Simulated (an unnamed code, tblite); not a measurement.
Forces on Ag(NCMe)Cl (C2H3AgClN) at its r2SCAN-D4/def2-SVP geometry. The state is a singlet with charge 0.

In the def2 sets Ag takes a core potential; there is no spin–orbit coupling. The xTB rows come from tblite.

GFN1-xTB (tblite), largest force 1.28 eV/Å:

```xyz
8
positions Å, forces eV/Å
Ag    1.072   -1.560   -2.118   -0.029    0.042    0.057
C    -0.139    0.203    0.272    0.424   -0.614   -0.836
C    -0.684    0.996    1.351   -0.079    0.114    0.156
Cl    1.931   -2.811   -3.808    0.036   -0.052   -0.070
N     0.299   -0.433   -0.593   -0.485    0.704    0.957
H    -0.013    1.838    1.576   -0.185   -0.244   -0.072
H    -0.795    0.377    2.254    0.035    0.168   -0.263
H    -1.671    1.391    1.067    0.282   -0.118    0.071
```

GFN2-xTB (tblite), largest force 1.36 eV/Å:

```
Ag 0.221 -0.322 -0.434
C 0.189 -0.272 -0.370
C 0.118 -0.172 -0.234
Cl -0.229 0.334 0.451
N -0.512 0.743 1.011
H -0.165 -0.288 -0.125
H 0.062 0.136 -0.322
H 0.317 -0.159 0.023
```

PBE-D4/def2-TZVP (unnamed code), largest force 0.10 eV/Å:

```
Ag 0.009 -0.013 -0.018
C 0.021 -0.027 -0.038
C -0.019 0.027 0.037
Cl -0.038 0.056 0.075
N 0.016 -0.025 -0.031
H -0.028 -0.031 -0.006
H 0.003 0.027 -0.033
H 0.038 -0.014 0.014
```

Wall time with 8 atoms in the input: PBE-D4/def2-TZVP single point in the unnamed code, 1.9 s on 2 threads, on Intel Xeon 6975P-C. The hosts were shared with other jobs. The unnamed code was a development build.
